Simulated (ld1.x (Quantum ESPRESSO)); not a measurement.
**Cutoff test, thorium, TM**

```json
{
  "Element": "Th (Z = 90)",
  "Generator": "ld1.x (Quantum ESPRESSO) 7.5",
  "Type": "norm-conserving Troullier–Martins (Kleinman–Bylander form)",
  "Functional": "BLYP",
  "Relativity": "scalar-relativistic",
  "Frozen core": "[Xe] 4f14 5d10 6s2",
  "Valence charge": "10",
  "Reference configuration": "5f0 6p6 6d2 7s2 7p0",
  "Partial waves": "6p (bound): rc 3.25 bohr; 6d (bound): rc 2.95 bohr; 5f (bound, empty): rc 1.10 bohr; 7s (bound): rc 2.60 bohr",
  "Local potential": "the s channel",
  "Core correction": "none"
}
```

The pseudo-atom Hamiltonian at the reference potential is diagonalised in spherical Bessel functions j_l(qr) that vanish at 20 bohr, with q² up to the cutoff. All-electron valence levels (Ry): 6p -1.6988, 7p -0.0837, 6d -0.2123, 5f -0.2633, 7s -0.3124.

Task: How do the lowest levels (Ry) of each channel move with the cutoff, and are there ghosts?

Result:

```json
{"cutoff (Ry)": "8", "p #1": "-1.6939", "p #2": "-0.0725", "d #1": "-0.2102", "f #1": "0.0883", "s #1": "-0.2977", "Σ f·Δε (mRy)": "64.0"}
{"cutoff (Ry)": "12", "p #1": "-1.6986", "p #2": "-0.0726", "d #1": "-0.2121", "f #1": "0.0883", "s #1": "-0.3094", "Σ f·Δε (mRy)": "8.7"}
{"cutoff (Ry)": "15", "p #1": "-1.6988", "p #2": "-0.0726", "d #1": "-0.2122", "f #1": "0.0883", "s #1": "-0.3099", "Σ f·Δε (mRy)": "6.5"}
{"cutoff (Ry)": "21", "p #1": "-1.6989", "p #2": "-0.0729", "d #1": "-0.2123", "f #1": "0.0882", "s #1": "-0.3099", "Σ f·Δε (mRy)": "5.1"}
{"cutoff (Ry)": "25", "p #1": "-1.6989", "p #2": "-0.0731", "d #1": "-0.2123", "f #1": "0.0882", "s #1": "-0.3102", "Σ f·Δε (mRy)": "4.4"}
{"cutoff (Ry)": "35", "p #1": "-1.6989", "p #2": "-0.0731", "d #1": "-0.2123", "f #1": "0.0880", "s #1": "-0.3119", "Σ f·Δε (mRy)": "1.0"}
{"cutoff (Ry)": "40", "p #1": "-1.6989", "p #2": "-0.0732", "d #1": "-0.2123", "f #1": "0.0879", "s #1": "-0.3119", "Σ f·Δε (mRy)": "0.9"}
{"cutoff (Ry)": "50", "p #1": "-1.6989", "p #2": "-0.0732", "d #1": "-0.2123", "f #1": "0.0834", "s #1": "-0.3123", "Σ f·Δε (mRy)": "0.3"}
{"cutoff (Ry)": "400", "p #1": "-1.6989", "p #2": "-0.0732", "d #1": "-0.2123", "f #1": "-0.2631", "s #1": "-0.3124", "Σ f·Δε (mRy)": "0.0"}
```

Result: no extra level below or beside the all-electron valence levels (p, d, f, s tested); 10 mRy is reached at 12 Ry and 1 mRy at 40 Ry.

The cutoffs count occupied waves only; the empty 5f level needs 120 Ry at the loose tolerance. 1 of 7 tests not solved or not reliable.

Cost: the calculation behind this needed 4.5 s (wall time) on one thread (processor not recorded).
